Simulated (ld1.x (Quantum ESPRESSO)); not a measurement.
**Scattering properties, ultrasoft potential for astatine (At)**

| Item | Value |
| --- | --- |
| Element | At |
| Generator | ld1.x (Quantum ESPRESSO) 7.5 |
| Type | ultrasoft |
| Functional | PBEsol |
| Relativity | scalar-relativistic |
| Frozen core | [Xe] 4f14 |
| Valence charge | 17 |
| Reference configuration | 5d10 6s2 6p5 |
| Partial waves | 6s (bound): rcut 1.70, rcutus 1.80 bohr; 6s channel at -0.7 Ry: rcut 1.70, rcutus 1.80 bohr; 6p (bound): rcut 1.45, rcutus 1.95 bohr; 6p channel at -0.15 Ry: rcut 1.45, rcutus 1.95 bohr; 5d (bound): rcut 1.55, rcutus 1.90 bohr; 5d channel at -2.3 Ry: rcut 1.55, rcutus 1.90 bohr; 5f channel at -0.2 Ry: rc 1.95 bohr |
| Local potential | the f channel |
| Core correction | none |
| Augmentation charge | PSQ, inside the norm-conserving radii |

The phase is arctan(r·u′/u) with u = r·R(r), unwrapped; energies in Ry, scanned from -5 to 5 Ry. A pole is an energy at which the radial function vanishes at the test radius. The pseudo phase is shifted by a multiple of π to meet the all-electron one at the reference energy, and phase errors are pseudo minus all-electron; the curves can meet again beyond the range given. Levels narrower than the energy grid can be missing from the lists of poles. Where the grid stepped over a known ghost or core level, its pole and its step of π were put in at the level’s energy.

Task: For each channel, where are the poles, and over which energies does the pseudopotential scatter like the atom?

Result:

| channel | radius (bohr) | reference energy (Ry) | poles, all-electron | poles, pseudo | unbroken range about the reference energy with phases within 0.05 rad | phase error 1 Ry above the reference energy (rad) |
| --- | --- | --- | --- | --- | --- | --- |
| s | 2.15 | -1.43 | 1.00 | -4.79, 1.00 | above -4.8 | -0.000 |
| p | 2.15 | -0.49 | 3.60 | -3.65, 3.62 | above -3.6 | -0.000 |
| d | 2.15 | -2.91 | -2.65 | -2.63, -2.43, -2.04 | -3.1 to -2.5 | -6.228 |
| f | 2.15 | -0.20 | 3.22 | 3.32 | the whole range | +0.003 |

Note: ghost states, extra bound levels that the all-electron valence spectrum of the same l lacks: s at -65.1 eV, p at -43.4 eV (d not tested). A true bound ghost makes a file unfit for plane-wave use. Its overlap operator is not positive definite in a basis up to 400 Ry (lowest eigenvalue d -1.75), so the file is unfit for use: the generalised eigenproblem breaks down once the basis is large enough, and its test numbers describe a broken file.

Phases in the s channel:

```json
{"E (Ry)": "-5.00", "all-electron": "1.278", "pseudo": "4.424"}
{"E (Ry)": "-4.74", "all-electron": "1.262", "pseudo": "1.262"}
{"E (Ry)": "-4.48", "all-electron": "1.242", "pseudo": "1.242"}
{"E (Ry)": "-4.22", "all-electron": "1.218", "pseudo": "1.218"}
{"E (Ry)": "-3.96", "all-electron": "1.189", "pseudo": "1.189"}
{"E (Ry)": "-3.70", "all-electron": "1.153", "pseudo": "1.153"}
{"E (Ry)": "-3.44", "all-electron": "1.106", "pseudo": "1.106"}
{"E (Ry)": "-3.18", "all-electron": "1.044", "pseudo": "1.044"}
{"E (Ry)": "-2.92", "all-electron": "0.956", "pseudo": "0.956"}
{"E (Ry)": "-2.66", "all-electron": "0.826", "pseudo": "0.825"}
{"E (Ry)": "-2.40", "all-electron": "0.622", "pseudo": "0.621"}
{"E (Ry)": "-2.14", "all-electron": "0.295", "pseudo": "0.294"}
{"E (Ry)": "-1.88", "all-electron": "-0.164", "pseudo": "-0.164"}
{"E (Ry)": "-1.62", "all-electron": "-0.616", "pseudo": "-0.616"}
{"E (Ry)": "-1.36", "all-electron": "-0.931", "pseudo": "-0.931"}
{"E (Ry)": "-1.10", "all-electron": "-1.129", "pseudo": "-1.129"}
{"E (Ry)": "-0.84", "all-electron": "-1.256", "pseudo": "-1.256"}
{"E (Ry)": "-0.58", "all-electron": "-1.343", "pseudo": "-1.343"}
{"E (Ry)": "-0.32", "all-electron": "-1.405", "pseudo": "-1.405"}
{"E (Ry)": "-0.06", "all-electron": "-1.452", "pseudo": "-1.453"}
{"E (Ry)": "0.20", "all-electron": "-1.490", "pseudo": "-1.490"}
{"E (Ry)": "0.46", "all-electron": "-1.521", "pseudo": "-1.521"}
{"E (Ry)": "0.72", "all-electron": "-1.547", "pseudo": "-1.547"}
{"E (Ry)": "0.98", "all-electron": "-1.569", "pseudo": "-1.569"}
{"E (Ry)": "1.24", "all-electron": "-1.589", "pseudo": "-1.590"}
{"E (Ry)": "1.50", "all-electron": "-1.607", "pseudo": "-1.608"}
{"E (Ry)": "1.76", "all-electron": "-1.624", "pseudo": "-1.625"}
{"E (Ry)": "2.02", "all-electron": "-1.640", "pseudo": "-1.641"}
{"E (Ry)": "2.28", "all-electron": "-1.656", "pseudo": "-1.657"}
{"E (Ry)": "2.54", "all-electron": "-1.671", "pseudo": "-1.672"}
{"E (Ry)": "2.80", "all-electron": "-1.686", "pseudo": "-1.688"}
{"E (Ry)": "3.06", "all-electron": "-1.702", "pseudo": "-1.704"}
{"E (Ry)": "3.32", "all-electron": "-1.718", "pseudo": "-1.720"}
{"E (Ry)": "3.58", "all-electron": "-1.735", "pseudo": "-1.738"}
{"E (Ry)": "3.84", "all-electron": "-1.753", "pseudo": "-1.757"}
{"E (Ry)": "4.10", "all-electron": "-1.773", "pseudo": "-1.779"}
{"E (Ry)": "4.36", "all-electron": "-1.795", "pseudo": "-1.803"}
{"E (Ry)": "4.62", "all-electron": "-1.821", "pseudo": "-1.831"}
{"E (Ry)": "4.88", "all-electron": "-1.850", "pseudo": "-1.865"}
```

The calculation behind this took 1.6 s of wall time on one thread (processor not recorded).
